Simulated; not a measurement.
Input (B3LYP-D3(BJ)/def2-TZVP):

Input:
```yaml
crystal:
  periodic: [false, false, false]
  atoms:
    - {symbol: Zr, position_ang: [0.00603057, 0.01135236, 0.01451762]}
    - {symbol: I, position_ang: [-0.23248793, 2.15449000, -1.71787803]}
    - {symbol: I, position_ang: [0.24337583, -2.13026400, 1.74730215]}
basis:
  gaussian:
    orbitals: def2-TZVP
hamiltonian:
  xc: b3lyp
  dispersion: d3bj
magnetization: {spin_polarized: true, initial_magnetization: 2}
relax: {f_tol: 0.002, max_steps: 150}
```

Output:

```
Functional definition: B3LYP
integrals: 0.07 GiB planned
1177 factors; their error is unknown
mean field: 0.84 GiB planned
mean field evaluation 1: about -17489.1279 eV, gradient 8.2e0 eV
mean field evaluation 2: about -17489.3228 eV, gradient 7.8e0 eV
mean field evaluation 4: about -17489.5512 eV, gradient 1.5e0 eV
mean field evaluation 8: about -17490.0120 eV, gradient 8.5e-2 eV
mean field evaluation 16: about -17490.0121 eV, gradient 7.4e-4 eV
mean field evaluation 32: about -17490.0121 eV, gradient 2.2e-2 eV
mean field evaluation 64: about -17490.0121 eV, gradient 5.8e-6 eV
mean field evaluation 96: about -17490.0121 eV, gradient 3.3e-6 eV
mean field -17490.01212925 eV, -642.7460905939 hartree, gradient 2.8e-10 eV, S^2 2.006045; 13 other end points of the search recorded, 0 dependent functions left out
the calculation of the forces begins
reference -17490.01234952 eV, -642.7460986887 hartree; 32, 30 occupied and 108, 110 virtual orbitals, 1177 factors
relax step   1: F+E_penalty+E_count = -17490.23202925 eV  Δ(F+E_penalty+E_count) = +0.000e0 eV  max|allowed force component| = 1.901e-1 eV/Å  Δτ_max = 0.0000 Å  (851 SCF iters, accepted)
these checks for a lower state are left out or cut short: starts, cluster_reference, orbital_swaps, neighbouring_geometries, increment
integrals: 0.07 GiB planned
1177 factors; their error is unknown
mean field: 0.84 GiB planned
mean field evaluation 128: about -17490.0158 eV, gradient 1.1e-3 eV
mean field -17490.01583441 eV, -642.7462267562 hartree, gradient 4.5e-10 eV, S^2 2.005949; 0 other end points of the search recorded, 0 dependent functions left out
the calculation of the forces begins
reference -17490.01605394 eV, -642.7462348236 hartree; 32, 30 occupied and 108, 110 virtual orbitals, 1177 factors
relax step   2: F+E_penalty+E_count = -17490.23748829 eV  Δ(F+E_penalty+E_count) = -5.459e-3 eV  max|allowed force component| = 7.240e-2 eV/Å  Δτ_max = 0.0353 Å  (213 SCF iters, accepted)
these checks for a lower state are left out or cut short: starts, cluster_reference, orbital_swaps, neighbouring_geometries, increment
integrals: 0.07 GiB planned
1177 factors; their error is unknown
mean field: 0.84 GiB planned
mean field evaluation 160: about -17490.0172 eV, gradient 2.6e-5 eV
mean field -17490.01719277 eV, -642.7462766750 hartree, gradient 2.7e-10 eV, S^2 2.005975; 0 other end points of the search recorded, 0 dependent functions left out
the calculation of the forces begins
reference -17490.01741251 eV, -642.7462847501 hartree; 32, 30 occupied and 108, 110 virtual orbitals, 1177 factors
relax step   3: F+E_penalty+E_count = -17490.23835028 eV  Δ(F+E_penalty+E_count) = -8.620e-4 eV  max|allowed force component| = 3.504e-3 eV/Å  Δτ_max = 0.0098 Å  (154 SCF iters, accepted)
these checks for a lower state are left out or cut short: starts, cluster_reference, orbital_swaps, neighbouring_geometries, increment
integrals: 0.07 GiB planned
1177 factors; their error is unknown
mean field: 0.84 GiB planned
mean field -17490.01716905 eV, -642.7462758031 hartree, gradient 1.9e-10 eV, S^2 2.005973; 0 other end points of the search recorded, 0 dependent functions left out
the calculation of the forces begins
reference -17490.01738877 eV, -642.7462838778 hartree; 32, 30 occupied and 108, 110 virtual orbitals, 1177 factors
relax step   4: F+E_penalty+E_count = -17490.23835212 eV  Δ(F+E_penalty+E_count) = -1.840e-6 eV  max|allowed force component| = 5.342e-4 eV/Å  Δτ_max = 0.0005 Å  (159 SCF iters, accepted)
integrals: 0.07 GiB planned
1177 factors; their error is unknown
mean field: 0.84 GiB planned
mean field evaluation 192: about -17490.0172 eV, gradient 1.1e-5 eV
mean field evaluation 224: about -17490.0172 eV, gradient 3.2e-5 eV
mean field evaluation 256: about -17490.0188 eV, gradient 6.8e-3 eV
mean field -17490.01716905 eV, -642.7462758031 hartree, gradient 2.6e-10 eV, S^2 2.005973; 8 other end points of the search recorded, 0 dependent functions left out
the calculation of the forces begins
reference -17490.01738877 eV, -642.7462838778 hartree; 32, 30 occupied and 108, 110 virtual orbitals, 1177 factors
Total energy: -17490.23857185 eV, -642.7544122059 hartree
Atom 0 at     0.006050     0.011587     0.014254 Å, force     0.000033    -0.000021    -0.000033 eV/Å
Atom 1 at    -0.230275     2.134362    -1.701563 Å, force    -0.000075     0.000534    -0.000407 eV/Å
Atom 2 at     0.241144    -2.110370     1.731250 Å, force     0.000042    -0.000514     0.000440 eV/Å
Dipole moment:     0.000246    -0.000163    -0.000235 e Å
```

The spin state was set by rule; other spins were not relaxed.
